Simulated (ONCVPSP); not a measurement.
# Scattering properties, ONCV potential for Nb

ONCVPSP 4.0.1 input, shortened (lines: element, Z, core and valence counts, functional; n l f; lmax; l rc ep ncon nbas qcut; lloc lpopt rc5 dvloc0; l nproj debl; icmod fcfact rcfact), PBE, non-relativistic:

```
  Nb 41.00    6    4        4      upf
    1    0    2.00
    2    0    2.00
    2    1    6.00
    3    0    2.00
    3    1    6.00
    3    2   10.00
    4    0    2.00
    4    1    6.00
    4    2    4.00
    5    0    1.00
    2
    0    2.20    0.00    4    7    6.70
    1    2.05    0.00    4    8    6.70
    2    1.80    0.00    3    6    5.50
    4    5    1.65    2.00
    0    3    3.90
    1    1    1.80
    2    2    1.20
    2    0.35    1.15
```

The phase is arctan(r·R′/R) of the radial function R(r), unwrapped; energies in Ha, scanned from -4 to 5 Ha. A pole is an energy at which the radial function vanishes at the test radius. The pseudo phase is shifted by a multiple of π to meet the all-electron one at the reference energy, and phase errors are pseudo minus all-electron; the curves can meet again beyond the range given. Levels narrower than the energy grid can be missing from the lists of poles.

| channel | radius (bohr) | reference energy (Ha) | poles, all-electron | poles, pseudo | unbroken range about the reference energy with phases within 0.05 rad | phase error 1 Ha above the reference energy (rad) |
| --- | --- | --- | --- | --- | --- | --- |
| s | 2.24 | -0.14 | -1.92, 2.92 | -1.92, 2.92 | the whole range | -0.000 |
| p | 2.08 | -1.25 | -0.93, 4.55 | -0.93, 3.87 | below 0.4 | -0.010 |
| d | 1.83 | -0.12 | 1.18 | 1.18 | the whole range | -0.000 |

Phases in the p channel:

```
E (Ha)  all-electron  pseudo
 -3.98         1.333   1.333
 -3.50         1.305   1.304
 -3.02         1.261   1.260
 -2.54         1.185   1.183
 -2.06         0.993   0.989
 -1.58        -0.176  -0.185
 -1.10        -1.460  -1.460
 -0.62        -1.693  -1.697
 -0.14        -1.836  -1.849
  0.34        -2.020  -2.061
  0.82        -2.418  -2.591
  1.30        -3.408  -3.731
  1.78        -4.142  -4.285
  2.26        -4.404  -4.483
  2.74        -4.526  -4.583
  3.22        -4.598  -4.647
  3.70        -4.647  -4.696
  4.18        -4.686  -4.740
  4.66        -4.720  -4.786
```

Time and hardware: the ONCVPSP run behind this needed 4.4 s of wall time on one thread (processor not recorded).
